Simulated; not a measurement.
A set of 12 reactions (group exchange), with CCSD(T)/CBS values in kJ/mol:

```
                                                                              reaction     ΔE
                                                 `NC(F)S` + SiH₄ → `NC(F)[SiH3]` + H₂S  -31.1
`[Cl][Ge]([Cl])([Cl])[SeH]` + `[Cl][GeH3]` → `[Cl][GeH2][SeH]` + `[Cl][GeH]([Cl])[Cl]`    2.6
                                               `CCCC#N` + `CCC#N` → `N#CCCCCC#N` + CH₄   -9.9
                  `[CH3][Sb]([CH3])[SH]` + `C=CC(C)C` → `[CH3][SbH][SH]` + `C=CC(C)CC`   35.2
                                                 `C/C=C\C` + `CCC` → `C/C=C\CCC` + CH₄   -9.8
                                `CB[SiH]1C[SiH2]1` + `BC` → `BCBC` + `C1[SiH2][SiH2]1`   15.5
                     `[OH][GeH2][C]#C[SiH3]` + `C#C` → `C#[C][GeH2][OH]` + `C#C[SiH3]`    4.4
              `[CH3][SnH2][SiH2]F` + `[Cl][InH2]` → `[CH3][SnH2][SiH2][InH][Cl]` + H–F   55.7
                          `[NH2][Al]([NH2])[F]` + `OPO` → `[NH2][Al]([F])[PH]O` + `NO`  337.8
                        `O[SiH](O)[AlH2]` + `C=C1C=C1` → `O[SiH2][AlH2]` + `C=C1C=C1O`  154.9
                                   `FC(F)=N[SiH3]` + `C#CO` → `OC#C[SiH3]` + `N=C(F)F`    4.6
                                   `NB[SeH]` + `[Cl][GeH3]` → `[Cl][GeH2][SeH]` + `BN`    5.4
```

Gas-phase electronic energies from the program, PBE0-D4/def2-TZVP geometries. CCSD(T)/CBS is the MP2 limit (def2-TZVPP, def2-QZVPP) plus CCSD(T) − MP2 in def2-TZVPP, frozen cores. This one scheme is used for every species. Double bonds are as drawn, so ΔE can hold a change between cis and trans. DFT in def2-TZVPP. B3LYP here is the variant with VWN-RPA as its local correlation; programs differ in this. Elements past krypton have def2 core potentials. For Ge, In, Sb, Se, Sn outer-core shells are correlated without core-valence functions, which leaves a few kJ/mol of doubt a bond. Scalar relativity is left out up to krypton. Each species was taken in one conformer, which may not be the lowest.

Problem. Give the mean, mean absolute and largest difference (level minus CCSD(T)/CBS, kJ/mol) for: PBE-D4, r2SCAN-D4, PBE0-D4, B3LYP-D4, ωB97X-V, ωB97M-V, r2SCAN, HF/def2-TZVPP, SCS-MP2/def2-TZVPP, CCSD/def2-TZVPP, HF/def2-QZVPP, MP2/def2-QZVPP, HF/CBS(def2), CCSD/CBS(def2). (Best estimate.)

Solution. Computed: 
```tsv
level	mean	mean absolute	largest
PBE-D4	-4.4	9.4	-37.1
r2SCAN-D4	-0.6	4.7	-14.6
PBE0-D4	-3.7	6.6	-23.7
B3LYP-D4	-1.7	5.0	-13.2
ωB97X-V	-2.3	6.2	16.5
ωB97M-V	-0.5	3.6	15.0
r2SCAN	-0.2	5.1	-14.7
HF/def2-TZVPP	0.0	15.8	-61.9
SCS-MP2/def2-TZVPP	1.2	3.1	12.0
CCSD/def2-TZVPP	-0.9	3.5	-11.4
HF/def2-QZVPP	0.7	16.4	-62.6
MP2/def2-QZVPP	2.5	3.7	18.5
HF/CBS(def2)	0.9	16.4	-62.7
CCSD/CBS(def2)	0.0	2.9	-11.3
```

The largest T1 diagnostic in the set is 0.014, for `[Cl][InH2]` (customary mark 0.02).

CCSD(T)/CBS is a level of theory with its own doubt, and the functionals carry their triple-zeta basis error, so these figures describe this set and don't rank the functionals.

Wall-clock times of runs on species here (2 to 18 atoms): PBE-D4/def2-TZVPP single point (45 runs), 0.2 to 7 s each on 2 to 4 threads, plus one NVIDIA H100 GPU for 4 of the runs; B3LYP-D4/def2-TZVPP single point (45 runs), 0.25 to 13 s each on 2 to 4 threads, plus one NVIDIA H100 GPU for 4 of the runs; wB97X-V/def2-TZVPP single point (45 runs), 0.4 to 13 s each on 2 to 4 threads, plus one NVIDIA H100 GPU for 4 of the runs; CCSD(T)/def2-QZVPP single point (12 runs), 0.75 to 33 s each on 2 to 4 threads, plus one NVIDIA H100 GPU for 4 of the runs; PBE0-D4/def2-TZVP relaxation (45 runs), 0.6 s to 3.6 min each on 2 to 4 threads, plus one NVIDIA H100 GPU for 4 of the runs; PBE0-D4/def2-TZVP vibrational analysis (38 runs), 1.2 s to 3.3 min each on 2 to 4 threads, plus one NVIDIA H100 GPU for 2 of the runs. They ran on various AMD EPYC and Arm Neoverse processors (where recorded). Some hosts and some GPUs were shared with other jobs. The program was a development build.
